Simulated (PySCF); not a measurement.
CH₄Br₂Ge. Atoms are numbered in the order given.

```xyz
8

Ge    -0.4092    -0.6400     0.0000
C      0.6722    -2.2605     0.0000
Br     0.1195     0.6082     1.8934
Br     0.1195     0.6082    -1.8934
H     -1.9329    -0.8459     0.0000
H      0.4465    -2.8505     0.9004
H      0.4465    -2.8505    -0.9004
H      1.7351    -1.9830     0.0000
```
Charge 0, spin multiplicity 1.

Geometry: B3LYP-D3(BJ)/def2-SVP.

Calculation: PySCF with PBE/def2-TZVP.

ESP charges are fitted to the potential on shells at 1.4 to 2.0 van der Waals radii. Atomic charges (e):

```
atom  ESP fit    IAO  Mulliken  meta-Löwdin
----  -------  -----  --------  -----------
Ge1      0.19   0.69      0.49         0.64
C2      -0.51  -0.68     -0.43        -0.54
Br3     -0.13  -0.24     -0.28        -0.25
Br4     -0.13  -0.24     -0.28        -0.25
H5       0.03  -0.06      0.04        -0.04
H6       0.19   0.17      0.15         0.15
H7       0.19   0.17      0.15         0.15
H8       0.17   0.18      0.16         0.15
```
